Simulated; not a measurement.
Geometry optimisation, UKS PBE0-D4/STO-3G.

Input file:

```yaml
crystal:
  periodic: [false, false, false]
  atoms:
    - { symbol: B, position_ang: [-1.2904, 0.5255, 0.5589] }
    - { symbol: Si, position_ang: [0.1472, -0.6659, 0.705] }
    - { symbol: S, position_ang: [0.6462, -1.4207, -1.2476] }
    - { symbol: C, position_ang: [1.3549, 0.1558, -1.7788] }
    - { symbol: "N", position_ang: [1.6777, 1.1658, -2.149] }
    - { symbol: H, position_ang: [-2.3632, 0.2177, 0.0878] }
    - { symbol: H, position_ang: [-1.1883, 1.6947, 0.8978] }
    - { symbol: H, position_ang: [-0.2046, -1.7652, 1.5673] }
    - { symbol: H, position_ang: [1.309, 0.0461, 1.3415] }
magnetization:
  spin_polarized: true
basis:
  gaussian: { orbitals: STO-3G }
hamiltonian:
  xc: pbe0
  dispersion: d4
relax:
  f_tol: 0.02
  max_steps: 40
```

Run as:

```bash
$ dft run input.yaml --threads 1 --pin off --max-ram 2048MiB --backend cpu --events-out ev --progress --plain --runs-dir out
```

Question: Where does it end, and by what steps?

Answer: The run converged. The force dipped under the threshold on the way, but the program's further checks kept it going. Limits of this set-up: minimal basis. After 31 steps the energy has fallen by 0.807 eV; H6 moved furthest, 1.05 Å. The start is strongly strained (largest force component 12 eV/Å).

```tsv
step	energy less start (eV)	largest force component (eV/Å)	accepted
0	0.0000	12.212	yes
2	-0.7535	0.897	yes
4	-0.7776	0.184	yes
6	-0.7857	0.025	yes
8	-0.7879	0.026	yes
10	-0.7773	0.532	no
12	-0.7955	0.077	yes
14	-0.7962	0.292	no
16	-0.8022	0.074	yes
18	-0.8044	0.013	yes
20	-0.8053	0.041	yes
22	-0.8056	0.057	yes
24	-0.8062	0.018	yes
26	-0.8067	0.043	yes
28	-0.8071	0.042	yes
30	-0.8065	0.120	no
31	-0.8074	0.012	yes
```

```xyz
9
Properties=species:S:1:pos:R:3
B -1.265 0.653 0.560
Si 0.216 -0.607 0.790
S 0.928 -1.471 -1.057
C 1.170 0.008 -1.878
N 1.351 1.022 -2.486
H -1.759 0.861 -0.483
H -1.693 1.219 1.495
H -0.196 -1.748 1.579
H 1.337 0.017 1.462
```

Whether the end is a true minimum wasn't checked by a vibrational analysis.

The run took 100 s on 1 thread of Arm Neoverse V2, with other jobs on the host, peak memory 0.19 GiB.
